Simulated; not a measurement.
Reactions of `C=C[CH2][GeH3]`.

Computed with an electronic-structure code on PBE0-D4/def2-TZVP structures; ΔE is electronic, products minus reactants. CBS: MP2 limit from def2 TZ/QZ plus the TZ coupled-cluster correction, frozen cores. This one scheme is used for every species, atoms too. Open shells (•) are unrestricted, without spin–orbit coupling. Spin–orbit coupling would lower the free atoms: a little for C; clearly for Ge. def2 core potentials past Kr. Bonds to Ge, Te are less sure, by a few kJ/mol each and by 10 to 20 or more in all where they break to atoms, as the def2 sets lack core-valence functions. Scalar relativity is left out up to krypton. One conformer a species, not always the lowest.

Task: Order these by ΔE at CCSD(T)/CBS, lowest first. (An estimate is asked.)
A. `C=C[CH2][GeH3]` → `C=[CH][GeH3]` + `[CH2]` (triplet)
B. `C=C[CH2][GeH3]` + `BS` → `B[S][GeH3]` + propene
C. `C=C[CH2][GeH3]` + `[OH][AlH2]` → `C=CC[O][AlH2]` + GeH₄
D. `C=C[CH2][GeH3]` + `N[SiH3]` → `C=CCN[SiH3]` + GeH₄
E. `C=C[CH2][GeH3]` + `[SiH3]S` → `C=CS[SiH3]` + `[CH3][GeH3]`
F. `C=C[CH2][GeH3]` + H₂Te → `[GeH3][TeH]` + propene
G. `C=C[CH2][GeH3]` → 3 C• + Ge• + 8 H•

Result: F (-77.8 kJ/mol), B (-52.4 kJ/mol), E (+8.4 kJ/mol), D (+61.8 kJ/mol), C (+80.5 kJ/mol), A (+446.1 kJ/mol), G (+4356.7 kJ/mol).

Largest T1 diagnostic: 0.015, for `BS`.

Wall times of runs on species here (3 to 14 atoms): PBE0-D4/def2-TZVP relaxation (16 runs), 1.4 s to 1.8 min each; PBE0-D4/def2-TZVP vibrational analysis (15 runs), 1.5 s to 4.2 min each. They ran on 2 to 4 threads of various AMD EPYC, Arm Neoverse and Intel Xeon processors (where recorded). Some hosts were shared with other jobs. The program was a development build.
